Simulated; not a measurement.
Two isomers of CH4FNSi: A = `FC1N[SiH2]1`, B = `N=C(F)[SiH3]`.

Isolated molecules relaxed with PBE0-D4/def2-TZVP; ΔE leaves out vibrations. CCSD(T)/CBS is the MP2 limit (def2-TZVPP, def2-QZVPP) plus CCSD(T) − MP2 in def2-TZVPP, frozen cores. DFT in def2-TZVPP. B3LYP here is the variant with VWN-RPA as its local correlation; programs differ in this. Each species was taken in one conformer, which may not be the lowest.

(1) Which isomer does CCSD(T)/CBS put lower? Give the gap. (Best estimate.)

(2) Give E(B) − E(A) in kcal/mol with BLYP-D4, CCSD(T)/def2-TZVPP, CCSD(T)/def2-SVP, B3LYP, B2PLYP, CCSD/def2-TZVPP, B3LYP-D4. (Best estimate.)

(3) Does the order hold for the free energy at 298.15 K (harmonic terms from PBE0-D4)? (Best estimate.)

Largest T1 diagnostic: 0.014.

Results:

(1) The program gave: B, by 10.9 kcal/mol.

(2) Computed: BLYP-D4 -14.0, CCSD(T)/def2-TZVPP -12.3, CCSD(T)/def2-SVP -15.6, B3LYP -12.5, B2PLYP -12.1, CCSD/def2-TZVPP -12.1, B3LYP-D4 -12.4. None reverses the order clearly.

(3) The calculation gave: Yes: G(B) − G(A) = -13.4 kcal/mol, for one conformer each.

In def2-TZVPP, CCSD(T) changes the Hartree–Fock value by +4.1 kcal/mol (the triples alone add −0.2 kcal/mol) and MP2 changes it by +6.6 kcal/mol. At CCSD(T), def2-SVP lies −4.7 kcal/mol from the extrapolated value and def2-TZVPP −1.5 kcal/mol.

Wall-clock times of runs on species here (8 atoms): BLYP-D4/def2-TZVPP single point (2 runs), 1.8 to 2.2 s each; PBE0-D4/def2-TZVPP single point (2 runs), 2.2 to 3.7 s each; PBE0-D4/def2-TZVP relaxation (2 runs), 19 to 71 s each; PBE0-D4/def2-TZVP vibrational analysis (2 runs), 77 to 98 s each. They ran on 2 threads of Arm Neoverse V1 or Arm Neoverse V2. The hosts were shared, and the program was a development build.
